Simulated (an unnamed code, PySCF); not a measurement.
Gas-phase reaction R1 → P1, each structure at its B3LYP-D3(BJ)/def2-TZVP stationary point, reached from a drawn start; harmonic modes at that level show minima.
R1, ClGeH7OSi (SMILES Cl.[SiH3][O][GeH3]) (charge 0, multiplicity 1):
```xyz
11

Si     1.6298    -0.1696    -0.2207
O      0.0388     0.0667     0.1571
Ge    -1.4837    -0.2647    -0.7561
H      1.9849     0.5943    -1.4406
H      2.4284     0.3012     0.9283
H      1.8883    -1.6077    -0.4710
H     -1.5266    -1.7744    -1.0356
H     -2.6008     0.1990     0.1792
H     -1.4186     0.5479    -2.0580
Cl    -0.6369     1.3130     2.9336
H     -0.3036     0.7944     1.7836
```
P1, ClGeH7OSi (SMILES O[SiH3].[Cl][GeH3]) (charge 0, multiplicity 1):
```xyz
11

Cl    -0.6322    -2.3457     0.4163
Ge    -2.0890    -0.7972    -0.1328
H     -3.3138    -1.5618    -0.6477
H     -1.4316     0.0478    -1.2244
H     -2.3864    -0.0087     1.1425
Si     1.8489     1.0250    -0.1570
O      0.8522     0.4817     1.0419
H      1.8676     2.4967    -0.0360
H      1.3405     0.6444    -1.4992
H      3.2251     0.4894    -0.0174
H      0.7186    -0.4715     1.1138
```

P less R. No zero-point or thermal terms; no spin–orbit coupling. One arrangement of each flexible species, with no search for the lowest. No counterpoise correction.

Frozen-core correlation throughout. In cc and def2 sets filled d and f shells under p-block atoms count as core.

Programs: unnamed code; PySCF for the D3/D4 terms. No computed number here is a measurement.

Total energies in hartree:

```
structure  PBE/def2-TZVPPD  B3LYP-D3(BJ)/def2-TZVPPD  CCSD(T)/def2-TZVPPD
---------  ---------------  ------------------------  -------------------
R1            -2905.488236              -2906.352300         -2903.655664
P1            -2905.501134              -2906.363626         -2903.664624
```

Problem. Work out the reaction energy at each level in meV (1 hartree = 27211.38625 meV), and say how far PBE/def2-TZVPPD lies from CCSD(T)/def2-TZVPPD.

Solution. 
- PBE/def2-TZVPPD: (-2905.501134) − (-2905.488236) = -0.012898 hartree = -351.0 meV
- B3LYP-D3(BJ)/def2-TZVPPD: (-2906.363626) − (-2906.352300) = -0.011326 hartree = -308.2 meV
- CCSD(T)/def2-TZVPPD: (-2903.664624) − (-2903.655664) = -0.008960 hartree = -243.8 meV
PBE/def2-TZVPPD less CCSD(T)/def2-TZVPPD: -107.2 meV. CCSD(T)/def2-TZVPPD is the level counted from, the highest shown, and no exact or measured value.
